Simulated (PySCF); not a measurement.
## Ionisation energy of Sg¹⁰⁰⁺ by level of theory

Sg¹⁰⁰⁺ [He] 2s2 2p2 (3P) → Sg¹⁰¹⁺ [He] 2s2 2p1 (2P), as a difference of total energies. Computed with PySCF 2.14 in an uncontracted even-tempered set (15 s from 100 bohr⁻², ratio 2.5; 9 p from 130 bohr⁻², ratio 2.5; 5 d from 480 bohr⁻², ratio 2.7; 4 f from 710 bohr⁻², ratio 2.7), with no relativity, point nucleus. Correlated levels: nothing frozen; virtual orbitals above 40 to 60 times the deepest correlated orbital energy dropped. The calculations carry no spin-orbit coupling.

| method | ionisation energy (eV) |
| --- | --- |
| UHF | 35579.3 |
| MP2 (all electrons) | 35574.9 |
| SCS-MP2 (all electrons) | 35573.6 |
| CCSD (all electrons) | 35569.6 |
| CCSD(T) (all electrons) | 35569.5 |

How much does correlation contribute at CCSD(T) (all electrons)?

35569.5 − (35579.3) = -9.8 eV, measured against UHF.

Spin-orbit coupling is strong in these open shells (close to jj coupling). The scalar numbers leave it out and a first-order estimate fails, so it can dominate the gap to the real levels.

The gap to the reference is mostly relativistic.

For comparison: 44900 ± 500 eV (theoretical estimate listed by NIST; NIST Atomic Spectra Database, ionization energies).
